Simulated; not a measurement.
# Relative stability

The two ends of one reaction step of C$_{2}$H$_{8}$AlFS, closed shell (PBE0-D4/def2-TZVP).

A:

Al1  (-1.136, 0.221, -0.251)
C2  (1.452, -0.178, 1.277)
C3  (-0.361, -0.751, -1.732)
F4  (-1.912, -0.562, 0.984)
H5  (1.170, 0.812, 0.905)
S6  (-1.290, 2.399, -0.240)
H7  (1.998, -0.721, 0.507)
H8  (0.577, -0.752, 1.591)
H9  (2.091, -0.031, 2.148)
H10  (0.466, -0.197, -2.183)
H11  (0.009, -1.730, -1.419)
H12  (-1.108, -0.916, -2.514)
H13  (-1.955, 2.406, 0.929)
(Å)

B:

Al1  (-0.294, -0.346, 0.217)
C2  (1.367, -0.599, 1.217)
C3  (-0.498, -0.823, -1.669)
F4  (-1.704, -0.343, 1.128)
H5  (-0.528, 2.407, 1.314)
S6  (-0.278, 2.231, 0.005)
H7  (2.241, -0.241, 0.664)
H8  (1.537, -1.663, 1.419)
H9  (1.355, -0.094, 2.188)
H10  (0.347, -0.480, -2.275)
H11  (-0.549, -1.911, -1.787)
H12  (-1.413, -0.417, -2.110)
H13  (-1.583, 2.280, -0.310)
(Å)

Basis: def2-TZVPP; cores frozen in the correlated methods. B3LYP uses VWN-RPA correlation.

Q: Which structure is lower at CCSD(T), and by how much? (To be estimated.)

A: By the calculation: A, by 19.17 kcal/mol (electronic energy, against the other). By their contacts, A is a complex of CH₄AlFS ([CH3][Al]([F])[SH]) + CH₄ and B is C₂H₈AlFS ([CH3][Al]([CH3])([F])[SH2]).

All methods give the same order:

```json
{"method": "SPW92", "E(B) − E(A) (kcal/mol)": "16.63"}
{"method": "PBE-D4", "E(B) − E(A) (kcal/mol)": "18.74"}
{"method": "BLYP-D4", "E(B) − E(A) (kcal/mol)": "19.39"}
{"method": "r2SCAN-D4", "E(B) − E(A) (kcal/mol)": "19.53"}
{"method": "B97M-V", "E(B) − E(A) (kcal/mol)": "20.83"}
{"method": "PBE0-D4", "E(B) − E(A) (kcal/mol)": "18.97"}
{"method": "B3LYP-D4", "E(B) − E(A) (kcal/mol)": "19.56"}
{"method": "r2SCAN0-D4", "E(B) − E(A) (kcal/mol)": "19.60"}
{"method": "BHLYP-D4", "E(B) − E(A) (kcal/mol)": "19.97"}
{"method": "CAM-B3LYP-D4", "E(B) − E(A) (kcal/mol)": "19.06"}
{"method": "wB97X-V", "E(B) − E(A) (kcal/mol)": "18.94"}
{"method": "wB97M-V", "E(B) − E(A) (kcal/mol)": "19.00"}
{"method": "B2PLYP", "E(B) − E(A) (kcal/mol)": "20.05"}
{"method": "PBE-QIDH", "E(B) − E(A) (kcal/mol)": "19.39"}
{"method": "RPA on PBE", "E(B) − E(A) (kcal/mol)": "18.15"}
{"method": "HF", "E(B) − E(A) (kcal/mol)": "22.47"}
{"method": "MP2", "E(B) − E(A) (kcal/mol)": "19.79"}
{"method": "CCSD", "E(B) − E(A) (kcal/mol)": "19.39"}
{"method": "CCSD(T)", "E(B) − E(A) (kcal/mol)": "19.17"}
```

The T1 diagnostic stays at or below 0.011.

Labels in which every atom is bracketed show which atoms are joined, not bond orders.

For scale, one of the runs: CCSD(T)/def2-TZVPP, 289 basis functions, launched by `dft run in.yaml --threads 8 --pin off --events-out ev --progress --plain --max-ram 19148MiB`. Time: 2.1 min of wall clock on 8 CPU threads of an Arm Neoverse V2; the host was shared. Peak host memory: 8.8 GiB.
